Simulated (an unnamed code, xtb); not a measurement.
Two structures of C2H6BNO

Structure I is a singlet given by its coordinates and structure II is `B[C@@H]1O[C@@H]1N`, a singlet. Both are isolated molecules in the gas phase, relaxed with PBE-D3(BJ)/def2-SVP; the shapes shown needn't be the lowest conformers.

I (Å):

```
atom    x (Å)    y (Å)    z (Å)
   C   0.7789  -0.1041  -0.1304
   C  -0.6594  -0.8129   1.1719
   B   0.8876  -1.3387   0.8813
   N   1.4681   0.5712  -1.0439
   O  -0.4559   0.2788   0.1338
   H   1.0195  -2.4265   0.3188
   H   1.7191  -1.1716   1.7744
   H   1.0656   1.3718  -1.5404
   H   2.4228   0.2863  -1.2577
   H  -0.9045  -0.3065   2.1264
   H  -1.5246  -1.4180   0.8357
```

Close contacts (Å): C1–B3 1.60, C1–N4 1.33, C1–O5 1.32, C2–B3 1.66, C2–O5 1.52, C2–H10 1.11, C2–H11 1.11, B3–H6 1.23, B3–H7 1.23, N4–H8 1.02, N4–H9 1.02.

II (Å):

```yaml
atoms:
  - { symbol: C, position_ang: [-0.1517, 0.3113, 0.2928] }
  - { symbol: C, position_ang: [1.2763, -0.0152, -0.1021] }
  - { symbol: B, position_ang: [-0.9563, -0.7363, 1.0830] }
  - { symbol: N, position_ang: [1.9364, -1.2170, 0.2466] }
  - { symbol: O, position_ang: [0.2720, 0.0200, -1.0860] }
  - { symbol: H, position_ang: [-1.0463, -1.8832, 0.6854] }
  - { symbol: H, position_ang: [-1.4635, -0.4288, 2.1453] }
  - { symbol: H, position_ang: [-0.3276, 1.3922, 0.4671] }
  - { symbol: H, position_ang: [1.9692, 0.8510, -0.1065] }
  - { symbol: H, position_ang: [1.3294, -2.0326, 0.1050] }
  - { symbol: H, position_ang: [2.7837, -1.3430, -0.3187] }
```

Task: Estimate E(II) − E(I) at the level CCSD(T)/def2-SVP + ΔMP2/def2-TZVPP.

Result: Calculated at CCSD(T)/def2-SVP + ΔMP2/def2-TZVPP: E(II) − E(I) = +20.8 kcal/mol, so structure I lies lower.

Level by level:

```json
{"level": "PBE-D3(BJ)/def2-SVP", "geometry": "PBE-D3(BJ)/def2-SVP", "E(II) − E(I) (kcal/mol)": "+27.0", "departure from the last row (kcal/mol)": "+6.2", "job, with rough time for the two": "optimisation, 28 s"}
{"level": "HF/def2-SVP", "geometry": "PBE-D3(BJ)/def2-SVP", "E(II) − E(I) (kcal/mol)": "+21.1", "departure from the last row (kcal/mol)": "+0.3", "job, with rough time for the two": "part of the CCSD(T) run"}
{"level": "MP2/def2-SVP", "geometry": "PBE-D3(BJ)/def2-SVP", "E(II) − E(I) (kcal/mol)": "+22.1", "departure from the last row (kcal/mol)": "+1.4", "job, with rough time for the two": "part of the CCSD(T) run"}
{"level": "CCSD(T)/def2-SVP", "geometry": "PBE-D3(BJ)/def2-SVP", "E(II) − E(I) (kcal/mol)": "+23.9", "departure from the last row (kcal/mol)": "+3.1", "job, with rough time for the two": "single point"}
{"level": "CCSD(T)/def2-SVP + ΔMP2/def2-TZVPP", "geometry": "PBE-D3(BJ)/def2-SVP", "E(II) − E(I) (kcal/mol)": "+20.8", "departure from the last row (kcal/mol)": "", "job, with rough time for the two": "single point, 20 s"}
```

The levels shown agree on the order. The largest departure from CCSD(T)/def2-SVP + ΔMP2/def2-TZVPP is that of PBE-D3(BJ)/def2-SVP, 6.2 kcal/mol. Levels run at GFN2-xTB geometries aren't shown. The last row adds to CCSD(T) the change of the MP2 difference between the two basis sets, here −3.1 kcal/mol, a large step that makes the value less sure.

With harmonic frequencies from PBE-D3(BJ)/def2-SVP (ideal gas, rigid rotor, one conformer each, 298.15 K, 1 atm): the zero-point term adds −0.6 kcal/mol; ΔH is +20.4 and ΔG +20.0 kcal/mol.

The correlated steps freeze 5 core orbitals. Mirror images aren't counted in ΔG. Run with the unnamed code; the last row on 2 threads of Intel(R) Xeon(R) 6975P-C (Granite Rapids) on a shared host.
